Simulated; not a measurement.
The numbers below are computed, except where a source is named.
Mn3+, configuration [Ar] 3d4 (the NIST ground configuration).

Code: a radial shooting solver on a logarithmic mesh with Libxc functionals. Model: Dirac Kohn-Sham, BLYP, spin-unpolarised, spherical densities, finite nucleus; open shells are shared between the two j in proportion to 2j + 1; Fermi nuclear charge, rms radius 3.7057 fm.

Energy parts (eV):
| part | energy |
|---|---|
| total | -31471.047 |
| kinetic | 31877.619 |
| electron-nucleus | -74381.813 |
| Hartree | 12429.489 |
| exchange-correlation | -1396.343 |

Orbitals (lengths in bohr, moments of r in powers of bohr; r(max) is where P^2 peaks; r(90%) holds 90 % of the orbital's charge):
orbital  occ.  eigenvalue (eV)  r(90%)  <1/r>   r(max)  small-component weight
1s1/2       2        -6467.398   0.109  24.93  0.03986                8.07e-03
2s1/2       2        -780.9833   0.433  5.322   0.2326                1.46e-03
2p1/2       2        -674.4132   0.402  5.267   0.1866                1.45e-03
2p3/2       4        -663.9728   0.407  5.180   0.1890                1.43e-03
3s1/2       2        -121.5923    1.26  1.680   0.7334                3.21e-04
3p1/2       2         -91.0235    1.36  1.559   0.7427                2.85e-04
3p3/2       4         -89.7089    1.37  1.540   0.7496                2.81e-04
3d3/2     1.6         -41.2701    1.76  1.240   0.7368                1.92e-04
3d5/2     2.4         -41.1287    1.76  1.235   0.7390                1.91e-04

The highest occupied level is 3d5/2 at -41.129 eV. Summed over all electrons, <r^2> = 13.38 bohr^2, which gives a Langevin (diamagnetic) susceptibility term of -10.6 x 10^-6 cm^3/mol. For comparison, the ionisation energy in NIST's Atomic Spectra Database is 51.2 eV (semi-empirical). In exact Kohn-Sham theory the highest level is minus the ionisation energy, but local and semilocal functionals leave it too shallow, through self-interaction and a potential that decays too fast; potentials with the right tail come closer. The density falls to 0.001 e/bohr^3 at r = 2.79 bohr.

Beside tabulated values, note that spin-unpolarised runs miss the spin-polarisation part of the exchange energy of open shells.

Cost: the calculation behind this took 0.12 s (wall time) on one thread (processor not recorded).
